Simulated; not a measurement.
Reaction (formal exchange of groups at a Ga–Br bond): `[CH3][Ga]([SH])[Br]` + SiH₄ → `[CH3][Ga]([SiH3])[SH]` + HBr

Gas-phase electronic energies from the program, PBE0-D4/def2-TZVP geometries. CCSD(T)/CBS is the MP2 limit (def2-TZVPP, def2-QZVPP) plus CCSD(T) − MP2 in def2-TZVPP, frozen cores. This one scheme is used for every species. Functionals use def2-TZVPP. B3LYP here is the variant with VWN-RPA as its local correlation; programs differ in this. For Br, Ga outer-core shells are correlated without core-valence functions, which leaves a few kJ/mol of doubt a bond. Scalar relativity is left out up to krypton. Each species was taken in one conformer, which may not be the lowest.

| level | ΔE (kJ/mol) | difference from CCSD(T)/CBS |
| --- | --- | --- |
| B3LYP-D4 | 119.7 | -0.8 |
| B2PLYP | 125.4 | 4.9 |
| PBE0 | 115.1 | -5.4 |
| B3LYP | 121.3 | 0.8 |
| MP2/def2-TZVPP | 129.3 | 8.8 |
| SCS-MP2/def2-TZVPP | 130.5 | 10.0 |
| CCSD/def2-TZVPP | 123.0 | 2.5 |
| HF/def2-QZVPP | 147.8 | 27.3 |
| SCS-MP2/def2-QZVPP | 130.2 | 9.7 |
| MP2/CBS(def2) | 129.0 | 8.5 |
| CCSD(T)/CBS | 120.5 | 0 |

Largest T1 diagnostic among the species: 0.013.

From PBE to PBE0 (25 % exact exchange), in def2-TZVPP and without D4, ΔE moves by +7.9 kJ/mol. In def2-TZVPP, CCSD(T) changes the Hartree–Fock value by −27.7 kJ/mol (the triples alone add −2.2 kJ/mol) and MP2 changes it by −19.2 kJ/mol.

CCSD(T)/CBS has its own doubt, a few kJ/mol and more with outer-core shells, so smaller differences from it don't rank the levels.

Wall times of runs on species here (2 to 11 atoms): PBE0-D4/def2-TZVPP single point (4 runs), 0.45 to 3.3 s each; CCSD(T)/def2-TZVPP single point (4 runs), 0.89 s to 2.3 min each. They ran on 2 to 4 threads of various AMD EPYC, Arm Neoverse and Intel Xeon processors (where recorded). Some hosts were shared, and the program was a development build.
